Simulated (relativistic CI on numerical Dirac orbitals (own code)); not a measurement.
**Slater and spin-orbit integrals, Hs¹⁴⁺**

Calculated at this level of theory: Dirac-Coulomb-Breit CI, KLI orbitals optimised for each configuration, QED by a radiative potential, unscaled Slater integrals (own radial code, finite nucleus).

Slater integrals F^k, G^k are unscaled and averaged over j, outside the closed core [Xe] 4f14 5d10; ζ comes from projecting the Hamiltonian with its Breit term on Σ l·s of the shell.

- 5f8 6s2 6p6: F^2(5f,5f) = 141350, F^4(5f,5f) = 95175, F^6(5f,5f) = 71125, ζ(5f) = 11955 cm⁻¹; <r>(5f) = 0.7218, <r^2>(5f) = 0.5972 (bohr units).
- 5f9 6s2 6p5: F^2(5f,5f) = 140280, F^4(5f,5f) = 94389, F^6(5f,5f) = 70503, ζ(5f) = 11597, F^2(5f,6p) = 88775, G^2(5f,6p) = 42729, G^4(5f,6p) = 34889, ζ(6p) = 240080 cm⁻¹; <r>(5f) = 0.7272, <r^2>(5f) = 0.6064, <r>(6p) = 1.095, <r^2>(6p) = 1.335 (bohr units).
- 5f9 6s 6p6: F^2(5f,5f) = 140610, F^4(5f,5f) = 94634, F^6(5f,5f) = 70697, ζ(5f) = 11792, G^3(5f,6s) = 58441 cm⁻¹; <r>(5f) = 0.7255, <r^2>(5f) = 0.6036, <r>(6s) = 0.9487, <r^2>(6s) = 0.9982 (bohr units).

Averages of the first 5 configurations, taken without configuration mixing, which lowers the lowest level and can move excited configurations by several eV; other configurations of the list can lie among them:

```json
{"Configuration": "5f8 6s2 6p6", "Parity": "even", "States": "3003", "Average energy above the lowest level (eV)": "55.2"}
{"Configuration": "5f9 6s2 6p5", "Parity": "even", "States": "12012", "Average energy above the lowest level (eV)": "33.4"}
{"Configuration": "5f9 6s 6p6", "Parity": "odd", "States": "4004", "Average energy above the lowest level (eV)": "105.8"}
{"Configuration": "5f7 6s2 6p6 7s", "Parity": "odd", "States": "6864", "Average energy above the lowest level (eV)": "183.5"}
{"Configuration": "5f9 6p6 7s", "Parity": "odd", "States": "4004", "Average energy above the lowest level (eV)": "282.1"}
```

Time and hardware: the run behind this needed 2.9 s on one thread (processor not recorded).
